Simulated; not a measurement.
The nuclear charge of the astatine ion At2+ is varied continuously with 83 electrons held in [Hg] 6p3. Calculated with a radial shooting solver on a logarithmic mesh with Libxc functionals: Dirac Kohn-Sham, PBE, spin-unpolarised, spherical densities, finite nucleus; open shells are shared between the two j in proportion to 2j + 1; Fermi nuclear charge, rms radius 5.5391 fm. By the Hellmann-Feynman theorem dE/dZ = E(electron-nucleus)/Z, the electronic potential at the nucleus (averaged over a nucleus of fixed radius).

Z = 84.5: E (hartree) -22577.6112; E(electron-nucleus)/Z (hartree) -678.359; HOMO 6p3/2; e(HOMO) (eV) -16.948; <r> HOMO (bohr) 2.559
Z = 84.75: E (hartree) -22747.6135; E(electron-nucleus)/Z (hartree) -681.661; HOMO 6p3/2; e(HOMO) (eV) -19.456; <r> HOMO (bohr) 2.491
Z = 85: E (hartree) -22918.4423; E(electron-nucleus)/Z (hartree) -684.971; HOMO 6p3/2; e(HOMO) (eV) -22.053; <r> HOMO (bohr) 2.429
Z = 85.25: E (hartree) -23090.0999; E(electron-nucleus)/Z (hartree) -688.291; HOMO 6p3/2; e(HOMO) (eV) -24.736; <r> HOMO (bohr) 2.372
Z = 85.5: E (hartree) -23262.5887; E(electron-nucleus)/Z (hartree) -691.621; HOMO 6p3/2; e(HOMO) (eV) -27.502; <r> HOMO (bohr) 2.319
Z = 85.75: E (hartree) -23435.9110; E(electron-nucleus)/Z (hartree) -694.960; HOMO 6p3/2; e(HOMO) (eV) -30.348; <r> HOMO (bohr) 2.269
Z = 86: E (hartree) -23610.0693; E(electron-nucleus)/Z (hartree) -698.308; HOMO 6p3/2; e(HOMO) (eV) -33.273; <r> HOMO (bohr) 2.223

The central difference of E at Z = 85 is -684.973 hartree, to compare with the third column; the second derivative is -13.3 hartree.

Run times: 7 timed runs behind this needed 0.15 to 0.19 s of wall time each (median 0.17 s), on one thread (processor not recorded).
